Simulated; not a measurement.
The numbers below are computed, except where a source is named.
Removal energies from the protactinium ion Pa5+, [Rn], by Delta-SCF beside the eigenvalue of the level emptied. Code: a radial shooting solver on a logarithmic mesh with Libxc functionals. Model: scalar-relativistic Kohn-Sham, PBE, spin-polarised, spherical densities, finite nucleus; Fermi nuclear charge, rms radius of each element as measured or else 0.836 A^(1/3) + 0.57 fm. Open shells are filled with parallel spins first.

| removed from | final configuration | Delta-SCF (eV) | -eigenvalue (eV) |
|---|---|---|---|
| 6p | [Hg] 6p5 | 76.098 | 70.004 |
| 6s | [Xe] 4f14 5d10 6s1 6p6 | 102.82 | 95.814 |
| 5d | [Xe] 4f14 5d9 6s2 6p6 | 157.73 | 147.65 |
| 5p | [Kr] 4d10 4f14 5s2 5p5 5d10 6s2 6p6 | 263.34 | 252.23 |

Timing: 5 timed runs behind this needed 0.26 to 0.27 s of wall time each (median 0.26 s), on one thread (processor not recorded).
